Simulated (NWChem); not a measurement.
System: AlNH$_{4}$OCl$_{2}$; SMILES of its parts N.[OH][Al]([Cl])[Cl]

```xyz
9

Al    -0.2287     0.0271     0.1986
Cl     0.7296     1.9298     0.1528
Cl     1.0862    -1.6351    -0.0230
O     -1.6258    -0.1610     1.1779
H     -1.6171    -0.2071     2.1345
N     -1.2227     0.0134    -1.5394
H     -2.2136    -0.0972    -1.3117
H     -0.9348    -0.7631    -2.1371
H     -1.1000     0.8861    -2.0555
```
Atoms are numbered in this order, from 1.

Program: NWChem. Pople sets run with spherical d functions. Structure relaxed at the PBE0/def2-SVP level. B3LYP is NWChem's, with the RPA form of VWN correlation. GIAO values for the isolated, static molecule; σ is the absolute isotropic shielding, δ = σ(reference) − σ with the isolated reference molecule computed at the same levels (1H: tetramethylsilane, 15N: ammonia, 17O: water).

| level | σ Al1 (ppm) | σ Cl2 (ppm) | δ O4 (ppm) | δ H5 (ppm) | δ N6 (ppm) | δ H7 (rotor mean) (ppm) |
|---|---|---|---|---|---|---|
| KT2/pcSseg-1 | (withheld) | (withheld) | (withheld) | (withheld) | (withheld) | (withheld) |
| B3LYP/6-311G** | 462.2 | 956.1 | 50.1 | 1.19 | 44.5 | 2.09 |
| Hartree-Fock/6-31G* | 545.8 | 1037.1 | 18.2 | 1.21 | 18.4 | 2.15 |

**Question.** Complete the blanks.

**Answer.** 
- KT2/pcSseg-1, σ Al1 (ppm): 469.7
- KT2/pcSseg-1, σ Cl2 (ppm): 949.3
- KT2/pcSseg-1, δ O4 (ppm): 48.9
- KT2/pcSseg-1, δ H5 (ppm): 1.31
- KT2/pcSseg-1, δ N6 (ppm): 41.9
- KT2/pcSseg-1, δ H7 (rotor mean) (ppm): 2.05
